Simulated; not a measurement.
`FBSCF` and `FCS` differ in one atom or group.

PBE0-D4/def2-TZVP geometries, multiplicity 1. Each molecule was computed in one conformer, which needn't be the lowest.

```tsv
property	`FBSCF`
HOMO–LUMO gap (PBE/def2-TZVPP) / eV	5.32
size of the dipole moment (B3LYP/def2-TZVPP) / D	1.53
HOMO energy (PBE0/def2-TZVPP) / eV	-8.35
LUMO energy (ωB97M-V/def2-TZVPP) / eV	1.15
LUMO energy (B3LYP/def2-TZVPP) / eV	-1.07
zero-point energy (PBE0-D4/def2-TZVP) / kJ/mol	126.1
```

(1) Give the same properties after the change, and the shifts. (An estimate is asked.)

Results:

(1) The program gave:
```tsv
property	`FCS`	shift
HOMO–LUMO gap (PBE/def2-TZVPP) / eV	5.57	0.25
size of the dipole moment (B3LYP/def2-TZVPP) / D	1.59	0.06
HOMO energy (PBE0/def2-TZVPP) / eV	-7.57	0.78
LUMO energy (ωB97M-V/def2-TZVPP) / eV	2.04	0.89
LUMO energy (B3LYP/def2-TZVPP) / eV	-0.09	0.98
zero-point energy (PBE0-D4/def2-TZVP) / kJ/mol	104.0	-22.1
```

With PBE0 the HOMO rises by 0.78 eV and the LUMO rises by 1.07 eV, so the gap widens by about 0.29 eV. PBE moves the HOMO by 0.84 eV and ωB97M-V by 0.71 eV. The zero-point energy changes by -22.1 kJ/mol with -6 modes. Dipoles are sizes alone; their direction can turn.

B3LYP here is the variant with VWN-RPA as its local correlation; programs differ in this.

Positive LUMOs are unbound, so they and the gaps depend on the basis.

Wall-clock times of runs on species here (6 to 8 atoms): PBE0-D4/def2-TZVPP single point (2 runs), 1.4 to 3.8 s each; B97M-V/def2-TZVPP single point (2 runs), 4.9 to 13 s each; PBE0-D4/def2-TZVP relaxation (2 runs), 13 to 39 s each; PBE0-D4/def2-TZVP vibrational analysis (2 runs), 38 s to 2.3 min each. They ran on 2 threads of Arm Neoverse V1. The hosts were shared with other jobs. The program was a development build.
